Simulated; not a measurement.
One change: `OC(Cl)O[SiH3]` becomes `FC(Cl)O[SiH3]`.

PBE0-D4/def2-TZVP geometries, multiplicity 1. Each molecule was computed in one conformer, which needn't be the lowest.

| property | `OC(Cl)O[SiH3]` |
| --- | --- |
| LUMO energy (PBE0/def2-TZVPP) / eV | 0.03 |
| HOMO energy (PBE0/def2-TZVPP) / eV | -8.64 |
| LUMO energy (ωB97M-V/def2-TZVPP) / eV | 1.69 |
| HOMO energy (B3LYP/def2-TZVPP) / eV | -8.36 |
| HOMO energy (PBE/def2-TZVPP) / eV | -7.09 |
| zero-point energy (PBE0-D4/def2-TZVP) / kJ/mol | 166.4 |

What does the change do to each property? (Estimate.)

The program gave:
```
                                      property  `FC(Cl)O[SiH3]`  shift
            LUMO energy (PBE0/def2-TZVPP) / eV             0.05   0.02
            HOMO energy (PBE0/def2-TZVPP) / eV            -8.95  -0.31
         LUMO energy (ωB97M-V/def2-TZVPP) / eV             1.77   0.08
           HOMO energy (B3LYP/def2-TZVPP) / eV            -8.69  -0.33
             HOMO energy (PBE/def2-TZVPP) / eV            -7.45  -0.36
zero-point energy (PBE0-D4/def2-TZVP) / kJ/mol            134.2  -32.2
```

The zero-point energy changes by -32.2 kJ/mol with -3 modes.

Positive LUMOs are unbound, so they and the gaps depend on the basis.

B3LYP here is the variant with VWN-RPA as its local correlation; programs differ in this.

Wall times of runs on species here (9 to 10 atoms): PBE0-D4/def2-TZVPP single point (2 runs), 2.3 to 3 s each; B97M-V/def2-TZVPP single point (2 runs), 6 to 9.5 s each; PBE0-D4/def2-TZVP relaxation (2 runs), 33 to 63 s each; PBE0-D4/def2-TZVP vibrational analysis (2 runs), 2 to 2.3 min each. They ran on 4 threads of AMD EPYC 7B13 or Arm Neoverse V1. The hosts were shared, so the times are rough. The program was a development build.
